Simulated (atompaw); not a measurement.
**Pd: PAW (atompaw) pseudisation with LDA (PW92), non-relativistic reference atom.**

- Element: palladium
- Generator: atompaw 4.2.0.5
- Type: PAW
- Functional: LDA (PW92)
- Relativity: non-relativistic
- Frozen core: [Ar] 3d10
- Valence charge: 18
- Reference configuration: 4s2 4p6 4d10 5s0
- Partial waves: 4s (bound): rc 1.70 bohr; 5s (bound, empty): rc 1.80 bohr; 4p (bound): rc 1.80 bohr; 4p channel at -2.05 Ry: rc 1.80 bohr; 4d (bound): rc 1.80 bohr; 4d channel at 3.65 Ry: rc 1.80 bohr; 4f channel at 0.5 Ry: rc 1.80 bohr
- Local potential: troulliermartins scheme with l = 4 at 0.5 Ry, radius 1.60 bohr
- Core correction: smooth core density matched at 1.65 bohr
- Augmentation charge: besselshape compensation charge, radius 1.75 bohr; PAW radius 1.80 bohr; waves and projectors: custom rrkj gramschmidtortho

(1) Does this generation succeed?

## Answers

(1) No. atompaw 4.2.0.5 stopped with "atompaw: The overlap operator has at least one negative eigenvalue!": the overlap operator built from these waves and projectors is not positive definite.

Timing: the atompaw run behind this lasted 0.43 s of wall time on one thread (processor not recorded).
